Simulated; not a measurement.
Trial structure: SiGeH4, start arrangement: three ligands on one centre, atom Si1.

```xyz
6

Si    -0.2190     0.0000    -0.6530
Ge    -0.2190     0.0000     1.6570
H      1.1154     0.0000    -1.1387
H     -0.8861     1.1556    -1.1387
H     -0.8861    -1.1556    -1.1387
H      1.0948     0.0000     2.4120
```
Charge 0, spin multiplicity 1.

The numbers are results of PBE-D3(BJ)/def2-TZVP, restricted, not measurements.

After 7 energy evaluations the energy has fallen by 18.2 kcal/mol and the network of the start is kept, and the end is three-dimensional, 5 bonds (1 Ge with 2 neighbours, 1 Si with 4 neighbours). The end point (Cs): first-order saddle, 157i cm⁻¹. The lowest imaginary mode moves mainly H6, H4, H5. The symmetry of the start probably held the run here.
Followed downhill from there, the structure relaxes by a further 0.57 kcal/mol and now the bonds are those of the previous point: three-dimensional, 5 bonds (1 Ge with 2 neighbours, 1 Si with 4 neighbours) (now against before: another conformation, H–Ge–Si–H torsions 44/73/171° against 0/123°). The end point (C1): minimum.

Final geometry:
```xyz
6

Si    -0.1645    -0.1062    -0.5610
Ge    -0.3261    -0.3181     1.8852
H      1.2228    -0.2271    -1.1197
H     -0.6323     1.3021    -0.8273
H     -1.0607    -1.0213    -1.3390
H      0.9609     0.6479     1.9616
```

Bonds are judged by distance (1.2 times the sum of covalent radii, 1.32 for bridging hydrogen, 1.5 where pieces are held stiffly; atoms across a flat four-ring of two O, N, S or halogen bridges, and doubly bridged s-block atoms, are not joined).
